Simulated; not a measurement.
Th+, configuration [Rn] 6d1 7s1.75 7p0.25 (fractional occupations, a model configuration). Calculated with a radial shooting solver on a logarithmic mesh with Libxc functionals: scalar-relativistic Kohn-Sham, PBE, spin-polarised, spherical densities, finite nucleus; open shells are filled with parallel spins first (spin-orbit coupling, left out, can overturn this in heavy ions); Fermi nuclear charge, rms radius 5.7848 fm.

Normalised radial functions P(r) = r R(r), r in bohr:

r	6p down	6d up	7s down
0.0006567	0.0010	0.0000	0.0180
0.00107	0.0022	0.0000	0.0248
0.001743	0.0048	0.0000	0.0333
0.002839	0.0104	0.0001	0.0422
0.004625	0.0221	0.0004	0.0484
0.007534	0.0452	0.0014	0.0453
0.01218	0.0843	0.0048	0.0234
0.01984	0.1363	0.0153	-0.0228
0.03231	0.1597	0.0431	-0.0695
0.05264	0.0634	0.0966	-0.0464
0.08575	-0.1596	0.1411	0.0692
0.1397	-0.1658	0.0566	0.0710
0.2276	0.2388	-0.1613	-0.1266
0.3678	0.1272	-0.1139	-0.0030
0.5991	-0.4638	0.2605	0.1977
0.976	0.1186	0.1607	-0.2136
1.59	0.8717	-0.4449	-0.1632
2.59	0.4996	-0.6540	0.4912
4.22	0.0770	-0.3501	0.5278
6.874	0.0022	-0.0664	0.1407
11.11	0.0000	-0.0030	0.0076

6p down: eigenvalue -30.666 eV, 4 radial nodes at r = 0.0613, 0.174, 0.404, 0.924 bohr, <r> = 1.85 bohr, 90 % of the charge inside 2.66 bohr. 6d up: eigenvalue -10.089 eV, 3 radial nodes at r = 0.160, 0.430, 1.12 bohr, <r> = 2.83 bohr, 90 % of the charge inside 4.25 bohr. 7s down: eigenvalue -9.864 eV, 6 radial nodes at r = 0.0160, 0.0655, 0.168, 0.369, 0.790, 1.80 bohr, <r> = 3.72 bohr, 90 % of the charge inside 5.32 bohr.

Run time: the calculation behind this took 0.34 s of wall time on one thread (processor not recorded).
